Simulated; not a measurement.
Q: Mc, configuration [Rn] 5f14 6d10 7s2 7p3 (a chosen configuration; the ground configuration is not known). Calculated with a radial shooting solver on a logarithmic mesh with Libxc functionals: Dirac Kohn-Sham, PBEsol, spin-unpolarised, spherical densities, finite nucleus; open shells fill j = l - 1/2 first; Fermi nuclear charge, rms radius 6.1 fm (estimated from 0.836 A^(1/3) + 0.57 fm). Some entries of the table are withheld. Estimate them.

orbital  occ.  eigenvalue (Ry)  r(max) (bohr)
1s1/2       2        -15128.07       0.004894
2s1/2       2        -3115.201        0.03283
2p1/2       2        -3046.203        0.02089
2p3/2       4        -2117.068        0.03349
3s1/2       2        -840.0879        0.09508
3p1/2       2        -804.0721        0.08600
3p3/2       4        -578.3805         0.1103
3d3/2       4        -519.7570        0.08315
3d5/2       6        -482.5847        0.08899
4s1/2       2        -243.3137         0.2109
4p1/2       2        -225.1583         0.2047
4p3/2       4        -160.2799         0.2489
4d3/2       4        -131.5942         0.2349
4d5/2       6        -121.4430         0.2460
4f5/2       6        -83.86829         0.2002
4f7/2       8        -80.85478         0.2049
5s1/2       2        -64.94467         0.4187
5p1/2       2        -56.63008         0.4209
5p3/2       4        -37.66345         0.5031
5d3/2       4              (1)            (2)
5d5/2       6              (3)            (4)
6s1/2       2        -12.67406         0.8204
6p1/2       2         -9.54203         0.8552
5f5/2       6         -8.26809         0.5728
5f7/2       8         -7.68447         0.5848
6p3/2       4         -5.31463          1.044
6d3/2       4              (5)          1.218
6d5/2       6              (6)          1.291
7s1/2       2         -1.22917          1.826
7p1/2       2         -0.54352          2.108
7p3/2       1         -0.18780          2.954

A: 
(1) 5d3/2 eigenvalue (Ry): -25.44314
(2) 5d3/2 r(max) (bohr): 0.5175
(3) 5d5/2 eigenvalue (Ry): -22.81248
(4) 5d5/2 r(max) (bohr): 0.5400
(5) 6d3/2 eigenvalue (Ry): -1.65617
(6) 6d5/2 eigenvalue (Ry): -1.29611

Cost: the calculation behind this took 0.31 s on one thread (processor not recorded).
